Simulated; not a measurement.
Results of a calculation; reference values are marked as such.
Pb II, configuration [Hg] 6p1 (the NIST ground configuration). Code: a radial shooting solver on a logarithmic mesh with Libxc functionals. Model: non-relativistic Kohn-Sham, r2SCAN, spin-polarised, spherical densities, point nucleus; open shells are filled with parallel spins first (spin-orbit coupling, left out, can overturn this in heavy ions); meta-GGA in the generalised Kohn-Sham scheme; relativity is left out, which matters for an element this heavy.

Local quantities along the radius. ELF = 1/(1 + alpha^2) is the electron localisation function; alpha = (tau - tau_W)/tau_unif compares the Pauli kinetic energy density with that of the uniform gas (summed over spins).

```
   r/bohr * ELF (the largest magnitude, 0.999, reaches the edge; | marks zero)
0.0007114 |                                                      *
0.0009719 |                                                      *
 0.001317 |                                                      *
 0.001799 |                                                      *
 0.002439 |                                                      *
 0.003305 |                                                      *
 0.004515 |                                                      *
  0.00612 |                                                      *
  0.00836 |                                                     *
  0.01133 |                                                   *
  0.01548 |                                           *
  0.02098 |                        *
  0.02866 |                 *
  0.03884 |                             *
  0.05264 |                                      *
  0.07191 |                              *
  0.09746 |                    *
   0.1332 |                                *
   0.1805 |                                   *
   0.2465 |                *
   0.3341 |                                *
   0.4565 |                                     *
   0.6186 |                *
   0.8384 |                          *
    1.145 |                                      *
    1.552 |                        *
    2.121 |              *
    2.874 |                           *
    3.926 |                              *
    5.321 |       *
     7.27 *
```

On this mesh the ELF has minima near r = 0.029, 0.097, 0.25, 0.72, 2.1 bohr, which separate the shells, and maxima near 0.053 (0.71), 0.16 (0.69), 0.39 (0.72), 1.1 (0.71), 3.3 (0.60).

The run behind this took 0.25 s (wall time) on one thread of Arm Neoverse V2. The host was shared with other jobs, which can slow a run.
